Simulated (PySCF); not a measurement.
Bonds: Cu1-N2 1.854 Å, Cu1-Br8 2.222 Å, N2-C3 1.155 Å, C3-C4 1.447 Å. C4 carries H5, H6, H7.

Geometry: PBE0-D3(BJ)/def2-SVP; GIAO absolute shieldings from PySCF 2.14, gas phase, non-relativistic, averaged over equivalent atoms.

At PBE0/pcSseg-1 (pcSseg-2 on Cu) (180 basis functions, 59 s wall time on 1 thread of an Arm Neoverse N1, shared host):
```json
{"atoms": "Cu1", "σ (ppm)": "1014.6"}
{"atoms": "N2", "σ (ppm)": "36.7"}
{"atoms": "C3", "σ (ppm)": "70.3"}
{"atoms": "C4", "σ (ppm)": "182.9"}
{"atoms": "H5/H6/H7", "σ (ppm)": "29.03"}
{"atoms": "Br8", "σ (ppm)": "3065.0"}
```

Question: Predict the values at B3LYP/pcSseg-1 (pcSseg-2 on Cu) on the same geometry.

Answer: 
```csv
atoms,σ at B3LYP/pcSseg-1 (pcSseg-2 on Cu),change
Cu1,951.5,-63.1
N2,33.3,-3.4
C3,67.9,-2.4
C4,178.3,-4.6
H5/H6/H7,29.16,+0.13
Br8,3034.4,-30.6
```

The largest change is at Cu1 (Cu bonded to Br, N). Cost: 180 basis functions, 38 s wall time on 1 thread of an Arm Neoverse N1, shared host.

Relativistic effects, spin–orbit coupling among them, are left out; they matter for Br and for the light atoms bonded to it.
